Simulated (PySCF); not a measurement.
**What settings do to a single point of [La(H2O)]3+**

The sound run of [La(H2O)]3+ (singlet) uses PySCF 2.14.0, RKS r2SCAN, La def2-SVP with ECP46, O def2-SVP, H def2-SVP; non-relativistic Hamiltonian with scalar-relativistic core potentials where named; density fitting; no spin-orbit coupling, grid (50, 194), threshold 1e-8 Eh and 55 cycles, at the relaxed geometry:

```xyz
4

La    0.0000    0.0000   -0.1584
O     0.0000    0.0000    2.1862
H     0.7775    0.0000    2.8133
H    -0.7775    0.0000    2.8133
```

There La1 has a Mulliken charge of 2.58 e and the dipole about the centre of mass is 2.44 D. Each run below changes one thing and starts from free metal ions and neutral atoms unless it says otherwise; with 55 cycles, smearing, a level shift and second-order steps follow where DIIS fails, and their cycles count. Energy shifts count from the sound run. On f atoms grids over 110 angular points are at least (60, 302).

```
                change        outcome  cycles  energy shift (eV)  largest force component (eV/Å)  charge on La1 (e)  dipole about the centre of mass (D)
      threshold 0.0001      converged       8             0.0000                            0.02               2.58                                 2.44
all coordinates × 1.12      converged      92               0.83                            2.88               2.63                                 2.42
         cycle limit 5  not converged       5                  –                               –                  –                                    –
```

How does the run with this change end: grid (10, 14)?

outcome converged, cycles 10, energy shift (eV) -7.37, largest force component (eV/Å) 10.30, charge on La1 (e) 2.66, dipole about the centre of mass (D) 2.66.

Unsound on purpose, so not properties of the compound: grid (10, 14).

Forces carry noise of the integration grid, about 0.01 to 0.03 eV/Å.

No frequency check is given that shows the relaxed geometry to be a minimum.

Cost: 6 timed runs behind this (inputs of 4 atoms; 1 unconverged or failed) lasted 0.6 to 9.4 s of wall time each (median 4 s), on 2 threads of Arm Neoverse V2. The hosts were shared with other jobs.
